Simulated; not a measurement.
CH₆AlClSi, SMILES `[CH3][Al]([SiH3])[Cl]` at its PBE0-D4/def2-TZVP geometry, where that method's forces vanish. The species carries charge 0 and has multiplicity 1.

```
atom   x (Å)   y (Å)   z (Å)
  C1  -1.034   1.256   1.072
 Al2   0.219  -0.186   0.720
 Si3   0.798  -1.025  -1.508
 Cl4   1.163  -1.117   2.362
  H5  -2.023   1.013   0.670
  H6  -0.713   2.176   0.572
  H7  -1.139   1.464   2.138
  H8   1.788  -2.134  -1.469
  H9   1.364   0.072  -2.346
 H10  -0.422  -1.518  -2.211
```

(1) For each bond, give half the difference of the two atoms' forces along it (eV/Å; positive pushes the atoms apart) under PBE-D4, r2SCAN-D4, B3LYP-D4, ωB97M-V in def2-TZVPP. (Estimate.)

## Answers

(1) The calculation gave: 
| bond | length (Å) | PBE-D4 | r2SCAN-D4 | B3LYP-D4 | ωB97M-V |
| --- | --- | --- | --- | --- | --- |
| C1–Al2 | 1.942 | -0.01 | -0.03 | 0.04 | 0.01 |
| C1–H5 | 1.095 | 0.11 | 0.00 | -0.04 | -0.04 |
| C1–H6 | 1.095 | 0.11 | 0.00 | -0.04 | -0.04 |
| C1–H7 | 1.092 | 0.11 | -0.01 | -0.04 | -0.04 |
| Al2–Si3 | 2.450 | -0.13 | -0.01 | 0.01 | -0.02 |
| Al2–Cl4 | 2.111 | 0.17 | 0.03 | 0.11 | 0.07 |
| Si3–H8 | 1.488 | 0.09 | -0.01 | -0.06 | -0.09 |
| Si3–H9 | 1.492 | 0.10 | -0.01 | -0.06 | -0.10 |
| Si3–H10 | 1.492 | 0.10 | -0.01 | -0.06 | -0.10 |

B3LYP here is the variant with VWN-RPA as its local correlation; programs differ in this.

All numbers were calculated with an electronic-structure code.

Wall-clock times of runs on this molecule (10 atoms): PBE-D4/def2-TZVPP single point, 1.6 s; PBE0-D4/def2-TZVPP single point, 1.9 s; B3LYP-D4/def2-TZVPP single point, 2.9 s; B97M-V/def2-TZVPP single point, 4.4 s; PBE0-D4/def2-TZVP relaxation, 13 s; PBE0-D4/def2-TZVP vibrational analysis, 76 s. They ran on 2 threads (processor not recorded). The program was a development build.
